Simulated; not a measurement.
One change: `[OH][Ga]([OH])[SeH]` becomes `[OH][Ga]([OH])[CH2]F`.

PBE0-D4/def2-TZVP geometries, multiplicity 1. Each molecule was computed in one conformer, which needn't be the lowest.

Scalar relativity is left out up to krypton.

| property | `[OH][Ga]([OH])[SeH]` |
| --- | --- |
| HOMO–LUMO gap (ωB97M-V/def2-TZVPP) / eV | 10.48 |
| size of the dipole moment (ωB97M-V/def2-TZVPP) / D | 1.93 |
| size of the dipole moment (B3LYP/def2-TZVPP) / D | 1.91 |
| HOMO energy (B3LYP/def2-TZVPP) / eV | -7.27 |
| LUMO energy (PBE0/def2-TZVPP) / eV | -0.96 |
| HOMO energy (ωB97M-V/def2-TZVPP) / eV | -9.68 |

(1) Give the same properties after the change, and the shifts. (Estimate.)

Results:

(1) Computed: 
```csv
property,`[OH][Ga]([OH])[CH2]F`,shift
HOMO–LUMO gap (ωB97M-V/def2-TZVPP) / eV,12.01,1.53
size of the dipole moment (ωB97M-V/def2-TZVPP) / D,0.66,-1.27
size of the dipole moment (B3LYP/def2-TZVPP) / D,0.68,-1.23
HOMO energy (B3LYP/def2-TZVPP) / eV,-8.18,-0.91
LUMO energy (PBE0/def2-TZVPP) / eV,-0.36,0.60
HOMO energy (ωB97M-V/def2-TZVPP) / eV,-10.69,-1.01
```

With PBE0 the HOMO falls by 0.88 eV and the LUMO rises by 0.60 eV, so the gap widens by about 1.48 eV. PBE moves the HOMO by -0.60 eV and ωB97M-V by -1.01 eV. Dipoles are sizes alone; their direction can turn.

B3LYP here is the variant with VWN-RPA as its local correlation; programs differ in this.

Spin–orbit coupling is left out; it splits and shifts lone-pair levels of the heavy atoms by tenths of an eV.

Positive LUMOs are unbound, so they and the gaps depend on the basis.

Wall-clock times of runs on species here (7 to 9 atoms): PBE0-D4/def2-TZVPP single point (2 runs), 2.4 to 3.9 s each on 2 to 4 threads; B97M-V/def2-TZVPP single point, 9 s on 2 threads; PBE0-D4/def2-TZVP relaxation (2 runs), 17 to 20 s each on 2 to 4 threads, plus one NVIDIA H100 GPU for one of the runs; PBE0-D4/def2-TZVP vibrational analysis, 39 s on one NVIDIA H100 GPU, with 2 threads. They ran on AMD EPYC 7R13 or Arm Neoverse V2. The hosts and some GPUs were shared, and the program was a development build.
